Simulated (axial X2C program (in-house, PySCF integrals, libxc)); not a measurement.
How the levels of NCmO⁺ (f(δφ)4 f(π)0 orbitals) move with the bond length

Calculated with an in-house all-electron X2C program for linear molecules (integrals from PySCF): two-component X2C with atomic mean-field Coulomb and Gaunt terms, basis N dyall-v3z, Cm dyall-v3z, O dyall-v3z (cores contracted in-house). Orbitals come from Hartree–Fock averaged over the configuration Cm f(δφ)4 f(π)0; CI then distributes these electrons over the f(δφ), f(π) shells of Cm.

At N–Cm–O held linear, bonds 1.591 and 1.720 Å (the second held):

```
 Ω  energy (cm⁻¹)     g∥  configuration
 0              0   0.00    100% f(δφ)4
 1           2955   3.88    100% f(δφ)4
 2           5645   7.82    100% f(δφ)4
 0          14458   0.00    100% f(δφ)4
 5          15517   9.99    100% f(δφ)4
 4          17125   6.93    100% f(δφ)4
 6          18225  13.16    100% f(δφ)4
 0          18399   0.00    100% f(δφ)4
 5          21273  10.09    100% f(δφ)4
 0          21543   0.00    100% f(δφ)4
 1          22953   3.23    100% f(δφ)4
 4          22972   7.24    100% f(δφ)4
10          23038  20.08    100% f(δφ)4
 6          23171  12.83    100% f(δφ)4
```

g∥ is the magnitude of 2⟨Lz + ge Sz⟩ for the +Ω component. The lowest 14 levels at most are listed.

At N–Cm–O held linear, bonds 1.877 and 1.720 Å (the second held):

```json
{"Ω": "0", "energy (cm⁻¹)": "0", "g∥": "0.00", "configuration": "100% f(δφ)4"}
{"Ω": "1", "energy (cm⁻¹)": "5783", "g∥": "3.77", "configuration": "100% f(δφ)4"}
{"Ω": "2", "energy (cm⁻¹)": "10510", "g∥": "7.54", "configuration": "100% f(δφ)4"}
{"Ω": "5", "energy (cm⁻¹)": "17346", "g∥": "10.16", "configuration": "100% f(δφ)4"}
{"Ω": "0", "energy (cm⁻¹)": "18579", "g∥": "0.00", "configuration": "100% f(δφ)4"}
{"Ω": "6", "energy (cm⁻¹)": "19511", "g∥": "12.65", "configuration": "100% f(δφ)4"}
{"Ω": "4", "energy (cm⁻¹)": "21236", "g∥": "7.59", "configuration": "100% f(δφ)4"}
{"Ω": "0", "energy (cm⁻¹)": "22123", "g∥": "0.00", "configuration": "100% f(δφ)4"}
{"Ω": "5", "energy (cm⁻¹)": "24863", "g∥": "10.96", "configuration": "100% f(δφ)4"}
{"Ω": "0", "energy (cm⁻¹)": "25677", "g∥": "0.00", "configuration": "100% f(δφ)4"}
{"Ω": "10", "energy (cm⁻¹)": "26887", "g∥": "20.26", "configuration": "100% f(δφ)4"}
{"Ω": "6", "energy (cm⁻¹)": "26910", "g∥": "13.35", "configuration": "100% f(δφ)4"}
{"Ω": "1", "energy (cm⁻¹)": "27013", "g∥": "3.38", "configuration": "100% f(δφ)4"}
{"Ω": "4", "energy (cm⁻¹)": "27266", "g∥": "7.00", "configuration": "100% f(δφ)4"}
```

The lowest level lies 7339 cm⁻¹ above the lowest at the first distance.

(1) How does the gap from the lowest to the fifth level change between the two distances?

Dynamic correlation is missing, so gaps between terms are too wide and other configurations may lie lower; the lowest level listed is that of this model, not necessarily the ground state. At most 6 roots were kept for each Ω > 0 (twice that for Ω = 0) within 3.5 eV of the lowest, so higher up levels can be missing between those listed; levels with Ω > 0 are doubly degenerate and listed once, Ω = 0 levels singly. Some active spinors are only partly of the character that their shell is named for, so the shell names and counts are nominal. States that fill the shells left empty in the average are placed too high. The molecule was held linear; bending was not examined.

Answers

(1) From 15517 to 18579 cm⁻¹, a factor of 1.20.

Of two timed runs behind this (inputs of 3 atoms), the shorter took 4.7 s of wall time and the longer 5.3 s, on one thread of AMD EPYC 9R45 (Zen 5). The hosts were shared with other jobs.
